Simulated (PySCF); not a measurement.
# Inner-shell spinors of the heavy atoms in `COCC(=O)I`, C3H5IO2

Molfile (atoms numbered from 1):
```
C3H5IO2
     RDKit          3D

 11 10  0  0  0  0  0  0  0  0999 V2000
    1.5649   -0.3601    0.3305 C   0  0  0  0  0  0  0  0  0  0  0  0
    0.3604   -1.0701    0.1964 O   0  0  0  0  0  0  0  0  0  0  0  0
   -0.6392   -0.4059   -0.4706 C   0  0  0  0  0  0  0  0  0  0  0  0
   -1.2768    0.7087    0.3406 C   0  0  0  0  0  0  0  0  0  0  0  0
   -0.9843    1.0788    1.4165 O   0  0  0  0  0  0  0  0  0  0  0  0
   -2.9300    1.6483   -0.8037 I   0  0  0  0  0  0  0  0  0  0  0  0
    2.2918   -1.0407    0.7926 H   0  0  0  0  0  0  0  0  0  0  0  0
    1.9540   -0.0392   -0.6543 H   0  0  0  0  0  0  0  0  0  0  0  0
    1.4515    0.5258    0.9777 H   0  0  0  0  0  0  0  0  0  0  0  0
   -0.3137    0.0493   -1.4299 H   0  0  0  0  0  0  0  0  0  0  0  0
   -1.4454   -1.1179   -0.7124 H   0  0  0  0  0  0  0  0  0  0  0  0
  1  2  1  0
  2  3  1  0
  3  4  1  0
  4  5  2  0
  4  6  1  0
  1  7  1  0
  1  8  1  0
  1  9  1  0
  3 10  1  0
  3 11  1  0
M  END
```

Level of theory for the core levels: PBE0/pcJ-1 (dyall-v2z on I), isolated molecule, finite nuclei, PBE0-D3(BJ)/def2-SVP geometry (PySCF integrals, density fitting).

Spinor energies are not binding energies: they lack relaxation and carry the functional's self-interaction error, while the splittings of deep shells compare well with spectra.

Question: List the spinor energies −ε of I6 between 25 eV and 9 keV with their spin–orbit splittings (2c X2C, spin–orbit coupling included (SNSO)).

Answer: 
| shell | −ε (eV) | splitting (eV) |
| --- | --- | --- |
| 2s | 5126.1 |  |
| 2p1/2 | 4805.9 | 298.19 |
| 2p3/2 | 4507.7 |  |
| 3s | 1045.1 |  |
| 3p1/2 | 912.6 | 56.70 |
| 3p3/2 | 855.9 |  |
| 3d3/2 | 623.1 | 11.76 |
| 3d5/2 | 611.4 |  |
| 4s | 187.53 |  |
| 4p1/2 | 140.71 | 11.09 |
| 4p3/2 | 129.62 |  |
| 4d3/2 | 53.93 | 1.76 |
| 4d5/2 | 52.17 |  |

Question: What binding energies does ΔSCF with one localised hole give?

Answer: 
```
atom   line  binding energy (eV)  −ε less binding energy (eV)  partner line (eV)
  I6  3d5/2               623.55                       -12.18       3d3/2 635.32
```

−ε falls short of the binding energy where the functional's self-interaction lifts the orbital by more than relaxation lowers the ion. The partner line adds the orbital splitting. Absolute values are off by a few eV, shifts between compounds are better.

The PySCF run behind this (11 atoms in its input) took 92 s on one thread of AMD EPYC 9R14, with a peak memory of 1.5 GiB. The host was shared with other jobs, which can slow a run.
